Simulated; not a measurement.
Po V, configuration [Hg]. Calculated with a radial shooting solver on a logarithmic mesh with Libxc functionals: Dirac Kohn-Sham, exchange-only LDA, spin-unpolarised, spherical densities, point nucleus.

Spin-orbit splittings of the eigenvalues, e(l+1/2) - e(l-1/2), with zeta = 2 splitting/(2l+1) and mean radii in bohr:

shell  occ.  splitting (eV)  zeta (eV)  <r> j=l-1/2  <r> j=l+1/2
2p        6            2454       1636      0.05293      0.06210
3p        6           551.3      367.6       0.1588       0.1755
3d       10           116.5      46.59       0.1521       0.1572
4p        6           137.0      91.36       0.3705       0.4056
4d       10           25.56      10.23       0.4081       0.4192
4f       14           5.981      1.709       0.4262       0.4322
5p        6           27.45      18.30       0.8578       0.9455
5d       10           3.536      1.414        1.139        1.176

Time and hardware: the run behind this needed 0.19 s of wall time on one thread (processor not recorded).
